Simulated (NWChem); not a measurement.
System: BNH₆O₂; SMILES of its parts N.OBO

Here is an NWChem input.

```
start job
memory heap 200 mb stack 900 mb global 1100 mb
geometry units angstroms noautoz
  B      0.072829    -0.154760    -0.536954
  H      0.047957     0.055635    -1.756944
  O      1.337904    -0.543298    -0.010935
  H      1.201232    -1.319062     0.540253
  O     -1.036858    -0.874883    -0.001231
  H     -1.586082    -1.223914    -0.704685
  N     -0.106658     1.422936     0.097659
  H     -0.928508     1.903470    -0.267337
  H      0.725972     1.972569    -0.113249
  H     -0.192565     1.347116     1.112680
end
basis spherical
  * library def2-svp
end
dft
  xc b3lyp
  iterations 150
  mulliken
end
task dft energy
```

NWChem printed, in part:

```
             Northwest Computational Chemistry Package (NWChem) 7.3.0
             --------------------------------------------------------

 C1  symmetry detected

                             Geometry "geometry" -> ""
                             -------------------------

 Output coordinates in angstroms (scale by  1.889725989 to convert to a.u.)

  No.       Tag          Charge          X              Y              Z
 ---- ---------------- ---------- -------------- -------------- --------------
    1 B                    5.0000     0.03961445    -0.20030171    -0.42759337
    2 H                    1.0000    -0.02691696    -0.08268282    -1.65844659
    3 O                    8.0000     1.34236899    -0.44777439     0.09169499
    4 H                    1.0000     1.28008070    -1.18935368     0.70036367
    5 O                    8.0000    -0.99711453    -0.96474597     0.18706059
    6 H                    1.0000    -1.53046179    -1.40687491    -0.47504202
    7 N                    7.0000    -0.25396706     1.40055234     0.09695417
    8 H                    1.0000    -1.11921481     1.78640139    -0.27992682
    9 H                    1.0000     0.52704126     1.99741485    -0.17439890
   10 H                    1.0000    -0.31286691     1.39290022     1.11669363

 Effective nuclear repulsion energy (a.u.)     129.5873014337

                                 NWChem DFT Module
                                 -----------------

 Summary of "ao basis" -> "ao basis" (spherical)
 ------------------------------------------------------------------------------
       Tag                 Description            Shells   Functions and Types
 ---------------- ------------------------------  ------  ---------------------
 B                          def2-svp                 6       14   3s2p1d
 H                          def2-svp                 3        5   2s1p
 O                          def2-svp                 6       14   3s2p1d
 N                          def2-svp                 6       14   3s2p1d

            General Information
            -------------------
          SCF calculation type: DFT
          Wavefunction type:  closed shell.
          No. of atoms     :    10
          No. of electrons :    34
           Alpha electrons :    17
            Beta electrons :    17
          Charge           :     0
          Spin multiplicity:     1
          Use of symmetry is: off; symmetry adaption is: off
          Maximum number of iterations: 150
          AO basis - number of functions:    86
                     number of shells:    42
          Convergence on energy requested:  1.00D-06
          Convergence on density requested:  1.00D-05
          Convergence on gradient requested:  5.00D-04

              XC Information
              --------------
                         B3LYP Method XC Potential
                     Hartree-Fock (Exact) Exchange  0.200
                        Slater Exchange Functional  0.800 local
                    Becke 1988 Exchange Functional  0.720 non-local
              Lee-Yang-Parr Correlation Functional  0.810
                  VWN I RPA Correlation Functional  0.190 local

             Grid Information
             ----------------
          Grid used for XC integration:  medium
          Radial quadrature: Mura-Knowles
          Angular quadrature: Lebedev.
          Tag              B.-S. Rad. Rad. Pts. Rad. Cut. Ang. Pts.
          ---              ---------- --------- --------- ---------
          B                   0.85       49           8.0       434
          H                   0.35       45          11.0       434
          O                   0.60       49          10.0       434
          N                   0.65       49           9.0       434
          Grid pruning is: on
          Number of quadrature shells:   466
          Spatial weights used:  Erf1

      Superposition of Atomic Density Guess
      -------------------------------------

 Sum of atomic energies:        -231.12615804

      Non-variational initial energy
      ------------------------------

 Total energy =    -232.933183
 1-e energy   =    -571.535974
 2-e energy   =     209.015490
 HOMO         =      -0.363403
 LUMO         =       0.082559

     ---------------------------------------------
      Total Density - Mulliken Population Analysis
     ---------------------------------------------

    Atom       Charge   Shell Charges
 -----------   ------   -------------------------------------------------------
    1 B    5     4.65   1.99  0.80  0.13  1.25  0.30  0.19
    2 H    1     1.16   0.74  0.41  0.01
    3 O    8     8.65   1.99  1.11  0.60  3.11  1.83  0.01
    4 H    1     0.67   0.53  0.08  0.06
    5 O    8     8.65   1.99  1.11  0.60  3.11  1.84  0.01
    6 H    1     0.67   0.53  0.07  0.06
    7 N    7     7.28   1.99  1.01  0.37  2.44  1.46  0.01
    8 H    1     0.75   0.59  0.12  0.04
    9 H    1     0.75   0.59  0.12  0.04
   10 H    1     0.76   0.59  0.13  0.04

   convergence    iter        energy       DeltaE   RMS-Dens  Diis-err
 ---------------- ----- ----------------- --------- --------- ---------
 d= 0,ls=0.0,diis     1   -233.4844113351 -3.63D+02  2.09D-02  8.90D-01
 d= 0,ls=0.0,diis     2   -233.4571948468  2.72D-02  1.14D-02  1.42D+00
 d= 0,ls=0.0,diis     3   -233.5872258246 -1.30D-01  1.14D-03  2.46D-02
 d= 0,ls=0.0,diis     4   -233.5893292790 -2.10D-03  3.39D-04  1.35D-03
 d= 0,ls=0.0,diis     5   -233.5894328394 -1.04D-04  1.21D-04  3.30D-04
  Resetting Diis
 d= 0,ls=0.0,diis     6   -233.5894656846 -3.28D-05  2.61D-05  4.62D-06
 d= 0,ls=0.0,diis     7   -233.5894660533 -3.69D-07  2.09D-05  1.35D-06
 d= 0,ls=0.0,diis     8   -233.5894658861  1.67D-07  1.27D-05  3.16D-06
 d= 0,ls=0.0,diis     9   -233.5894661836 -2.97D-07  1.08D-06  1.35D-08

[...]
```

Level: B3LYP/def2-SVP. Coordinates come from a PBE0/def2-SVP optimisation. B3LYP is NWChem's, with the RPA form of VWN correlation.
